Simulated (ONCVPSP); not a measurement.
# actinium (Ac) ONCV: all-electron and pseudo phase curves

- Element: actinium (Ac)
- Generator: ONCVPSP 4.0.1
- Type: optimised norm-conserving Vanderbilt (ONCV)
- Functional: PBEsol
- Relativity: scalar-relativistic
- Frozen core: [Xe] 4f14 5d10
- Valence charge: 11
- Reference configuration: 6s2 6p6 (charge +3)
- Partial waves: 6s: rc 1.75 bohr, ncon 3, nbas 6, qcut 2.9 1/bohr, 2 projectors, debl 3.8 Ha; 6p: rc 2.25 bohr, ncon 4, nbas 8, qcut 3.7 1/bohr, 1 projector; d scattering state at 0.32 Ha: rc 2.00 bohr, ncon 3, nbas 7, qcut 5.5 1/bohr, 2 projectors, debl 2.7 Ha; f scattering state at 0.33 Ha: rc 1.95 bohr, ncon 4, nbas 8, qcut 6.4 1/bohr, 2 projectors, debl 3 Ha
- Local potential: polynomial inside 1.10 bohr (lpopt 5, dvloc0 2 Ha)
- Core correction: Teter function fitted to the true core (icmod 2), fcfact 0.5

In the d channel the program set the typed energies aside and used 0.050, 2.750 Ha. In the f channel the program set the typed energies aside and used -0.771, 2.229 Ha.

The phase is arctan(r·R′/R) of the radial function R(r), unwrapped; energies in Ha, scanned from -4 to 5 Ha. A pole is an energy at which the radial function vanishes at the test radius. The pseudo phase is shifted by a multiple of π to meet the all-electron one at the reference energy, and phase errors are pseudo minus all-electron; the curves can meet again beyond the range given. Levels narrower than the energy grid can be missing from the lists of poles.

| channel | radius (bohr) | reference energy (Ha) | poles, all-electron | poles, pseudo | unbroken range about the reference energy with phases within 0.05 rad | phase error 1 Ha above the reference energy (rad) |
| --- | --- | --- | --- | --- | --- | --- |
| s | 1.78 | -2.29 | -0.35 | -0.35 | below 3.6 | -0.000 |
| p | 2.28 | -1.52 | -0.63 | -0.67, 3.19 | below 0.2 | -0.009 |
| d | 2.03 | 0.05 | -3.68, 2.25 | 2.20, 2.36 | -2.6 to 2.3 | -0.002 |
| f | 1.98 | -0.77 | -0.11 | -3.97, -0.08 | above -1.2 | +0.016 |

Note: ghosts flagged at negative energy: s at -168.2 eV, p at -139.1 eV, f at -110.5 eV (a further GHOST(-) flag falls on a real empty level of the atom); GHOST(+) flagged for d at 63.7 eV. A true bound ghost makes a file unfit for plane-wave use.

Phases in the s channel:

| E (Ha) | all-electron | pseudo |
| --- | --- | --- |
| -3.98 | 0.853 | 0.855 |
| -3.50 | 0.425 | 0.427 |
| -3.02 | -0.384 | -0.383 |
| -2.54 | -0.992 | -0.991 |
| -2.06 | -1.263 | -1.263 |
| -1.58 | -1.400 | -1.400 |
| -1.10 | -1.484 | -1.484 |
| -0.62 | -1.543 | -1.544 |
| -0.14 | -1.591 | -1.591 |
| 0.34 | -1.632 | -1.632 |
| 0.82 | -1.673 | -1.673 |
| 1.30 | -1.717 | -1.718 |
| 1.78 | -1.771 | -1.771 |
| 2.26 | -1.844 | -1.844 |
| 2.74 | -1.957 | -1.960 |
| 3.22 | -2.170 | -2.183 |
| 3.70 | -2.658 | -2.723 |
| 4.18 | -3.527 | -3.652 |
| 4.66 | -4.080 | -4.169 |

Cost: the ONCVPSP run behind this took 5.5 s on one thread (processor not recorded).
